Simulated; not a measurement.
Reaction (formal exchange of groups at the Si–Si bond): `O[Si](O)(F)[SiH2]F` + `C=C[SiH3]` → `C=C[SiH2][Si](O)(O)F` + `F[SiH3]`

Calculated with an electronic-structure code (gas phase, PBE0-D4/def2-TZVP geometries, no zero-point term in ΔE). CCSD(T)/CBS is the MP2 limit (def2-TZVPP, def2-QZVPP) plus CCSD(T) − MP2 in def2-TZVPP, frozen cores. This one scheme is used for every species. DFT in def2-TZVPP. B3LYP here is the variant with VWN-RPA as its local correlation; programs differ in this. Each species was taken in one conformer, which may not be the lowest.

```
             level  ΔE (kcal/mol)
         r2SCAN-D4           -2.0
               PBE           -1.2
             B3LYP           -0.8
     HF/def2-TZVPP           -0.6
CCSD(T)/def2-TZVPP           -2.5
     HF/def2-QZVPP           -0.5
SCS-MP2/def2-QZVPP           -2.2
     MP2/CBS(def2)           -2.6
```

(1) What does CCSD(T)/CBS give? (Estimate.)

Largest T1 diagnostic among the species: 0.013.

Answers

(1) Computed: -2.3 kcal/mol. The listed levels differ from it by 0.3, 1.1, 1.5, 1.7, -0.2, 1.8, 0.1, -0.3 kcal/mol.

The D4 term adds −1.3 kcal/mol with B3LYP and −0.8 kcal/mol with PBE0; it sums over pairs of atoms, weighted by their polarisabilities, and B3LYP, whose exchange is more repulsive, gets the larger term. In def2-TZVPP, CCSD(T) changes the Hartree–Fock value by −1.9 kcal/mol (the triples alone add −0.4 kcal/mol) and MP2 changes it by −2.2 kcal/mol.

CCSD(T)/CBS has its own doubt, a few kJ/mol and more with outer-core shells, so smaller differences from it don't rank the levels.

Wall times of runs on species here (5 to 14 atoms): PBE0-D4/def2-TZVPP single point (4 runs), 0.55 to 6 s each on 2 to 4 threads, plus one NVIDIA H100 GPU for one of the runs; PBE0-D4/def2-TZVP vibrational analysis (3 runs), 7.5 s to 4.1 min each on 2 to 4 threads. They ran on AMD EPYC 7R13 or AMD EPYC 7R43 (where recorded). Some hosts and some GPUs were shared, and the program was a development build.
